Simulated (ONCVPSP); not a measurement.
## Configuration tests for actinium (ONCV)

actinium, optimised norm-conserving Vanderbilt (ONCV), made with ONCVPSP 4.0.1 (LDA (Perdew-Zunger), scalar-relativistic). Core [Xe] 4f14 5d10, reference 6s2 6p6 6d1 7s2. Waves: 6s+7s: rc 2.40 bohr, ncon 4, nbas 7, qcut 5.6 1/bohr, 2 projectors; 6p: rc 3.00 bohr, ncon 4, nbas 8, qcut 3.9 1/bohr, 1 projector; 6d: rc 4.00 bohr, ncon 4, nbas 8, qcut 4.4 1/bohr, 2 projectors, debl 0.8 Ha; f scattering state at 0.47 Ha: rc 3.95 bohr, ncon 3, nbas 7, qcut 2.9 1/bohr, 3 projectors, debl 3.9 Ha. Local part: polynomial inside 1.50 bohr (lpopt 5, dvloc0 3 Ha). Core correction: Teter function, fcfact 2.25, rcfact 1.6.

In the f channel the program set the typed energies aside and used -0.004, 3.896, 7.796 Ha.

Energies are relative to the spin-unpolarised reference configuration 6s2 6p6 6d1 7s2; without spin polarisation the order of configurations can differ from experiment. Not all tests gave a result: 1 of 4 tests not solved or not reliable.

```tsv
valence configuration	charge	ΔE all-electron (eV)	error AE − PS (meV)
6s2 6p6 6d1 7s1	+1	6.459	-2.0
6s2 6p6 6d1 7s0	+2	17.986	-5.8
6s2 6p6 6d2 7s1	0	1.776	-7.8
```

Note: no bound ghost flagged; GHOST(+) flagged for s at 5.9 eV, f at 109.3 eV, f at 171.8 eV.

Cost: the ONCVPSP run behind this took 7 s of wall time on one thread (processor not recorded).
